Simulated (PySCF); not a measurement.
A series of related molecules.

All values: PBE0/pcSseg-1 (PySCF) at GFN2-xTB geometries, gas phase, one conformer each.

Problem. Rank by HOMO–LUMO gap, lowest first.
A. `C=CC[SiH2][SiH2]O[SiH3]`
B. `[SiH3]O[SiH2][SiH2]S`
C. `C=N[SiH2][SiH2]O[SiH3]`
D. `O=C([SiH2][SiH2]O[SiH3])C(F)(F)F`
E. `CC(=O)O[SiH2][SiH2]O[SiH3]`
F. `CC(C)[SiH2][SiH2]O[SiH3]`

Solution. D (5.47 eV), C (6.05 eV), B (6.19 eV), A (6.51 eV), F (7.09 eV), E (7.29 eV).

Problem. Rank by LUMO energy, lowest first.
A. `C=CC[SiH2][SiH2]O[SiH3]`
B. `O=C([SiH2][SiH2]O[SiH3])C(F)(F)F`
C. `C=N[SiH2][SiH2]O[SiH3]`

Solution. B (-2.27 eV), C (-0.98 eV), A (-0.62 eV).

All values together:

```tsv
SMILES	formula	μ (D)	HOMO (eV)	LUMO (eV)	lowest IAO charge (e)	highest IAO charge (e)	lowest Hirshfeld charge (e)	highest Hirshfeld charge (e)
C=CC[SiH2][SiH2]O[SiH3]	C3H12OSi3	0.17	-7.14	-0.62	-0.895 (O)	+0.893 (Si)	-0.307 (O)	+0.394 (Si)
CC(C)[SiH2][SiH2]O[SiH3]	C3H14OSi3	0.59	-7.62	-0.54	-0.895 (O)	+0.894 (Si)	-0.307 (O)	+0.394 (Si)
C=N[SiH2][SiH2]O[SiH3]	CH9NOSi3	1.67	-7.03	-0.98	-0.897 (O)	+0.890 (Si)	-0.308 (O)	+0.392 (Si)
O=C([SiH2][SiH2]O[SiH3])C(F)(F)F	C2H7F3O2Si3	3.13	-7.74	-2.27	-0.894 (O)	+0.890 (Si)	-0.305 (O)	+0.402 (Si)
CCC[SiH2][SiH2]O[SiH3]	C3H14OSi3	0.92	-7.75	-0.58	-0.894 (O)	+0.892 (Si)	-0.307 (O)	+0.392 (Si)
[SiH3]O[SiH2][SiH2]S	H8OSSi3	2.41	-7.14	-0.96	-0.899 (O)	+0.892 (Si)	-0.307 (O)	+0.399 (Si)
CC(=O)O[SiH2][SiH2]O[SiH3]	C2H10O3Si3	1.81	-7.92	-0.63	-0.912 (O)	+0.894 (Si)	-0.316 (O)	+0.387 (Si)
```

Conformers: `[CH2:1]=[CH:2][CH2:3][SiH2:4][SiH2:5][O:6][SiH3:7]` with C1–C2–C3–Si4 -102°, C2–C3–Si4–Si5 -57°, C3–Si4–Si5–O6 173°, Si4–Si5–O6–Si7 -87°; `[CH3:1][CH:2]([CH3:3])[SiH2:4][SiH2:5][O:6][SiH3:7]` with C1–C2–Si4–Si5 55°, C2–Si4–Si5–O6 170°, Si4–Si5–O6–Si7 168°; `[CH2:1]=[N:2][SiH2:3][SiH2:4][O:5][SiH3:6]` with C1–N2–Si3–Si4 -115°, N2–Si3–Si4–O5 179°, Si3–Si4–O5–Si6 -31°; `[O:1]=[C:2]([SiH2:3][SiH2:4][O:5][SiH3:6])[C:7]([F:8])([F:9])[F:10]` with O1–C2–Si3–Si4 -85°, C2–Si3–Si4–O5 -171°; `[CH3:1][CH2:2][CH2:3][SiH2:4][SiH2:5][O:6][SiH3:7]` with C1–C2–C3–Si4 180°, C2–C3–Si4–Si5 64°, C3–Si4–Si5–O6 -157°, Si4–Si5–O6–Si7 68°; `[SiH3:1][O:2][SiH2:3][SiH2:4][SH:5]` with Si1–O2–Si3–Si4 164°, O2–Si3–Si4–S5 -177°, Si3–Si4–S5–H 52°; `[CH3:1][C:2](=[O:3])[O:4][SiH2:5][SiH2:6][O:7][SiH3:8]` with C1–C2–O4–Si5 179°, C2–O4–Si5–Si6 0°, O4–Si5–Si6–O7 180°.

Timing: 7 timed runs behind this (PBE0/pcSseg-1 NMR shielding; inputs of 13 to 21 atoms) needed 41 to 89 s of wall time each (median 70 s), on one thread of Arm Neoverse N1. The hosts were shared with other jobs, which can slow a run.
